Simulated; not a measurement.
The gradient vanishes at this geometry of SbFCl2 (point group C2v).

```xyz
4

Sb    -0.5336     0.0000     0.0000
Cl    -0.4243     0.0000     2.4583
Cl    -0.4243     0.0000    -2.4583
F      1.3822     0.0000     0.0000
```
Charge 0, spin multiplicity 1.

Question: Minimum or saddle, according to PBE/def2-TZVP with def2 ECPs, restricted?

Answer: First-order saddle, 117i cm⁻¹. Modes (cm⁻¹): 117i, 90, 217, 290, 301, 605. The lowest imaginary mode moves mainly Cl2, Cl3, Sb1. Stepping along it and relaxing lowers the energy by 124.9 kJ/mol: the bonds are kept, in a shape that is pyramidal, angles summing to 292° (that point against this one: Cl–Sb 2.36 against 2.46 Å; sorted bond angles differing by up to 76°), and the point group is then Cs (minimum).
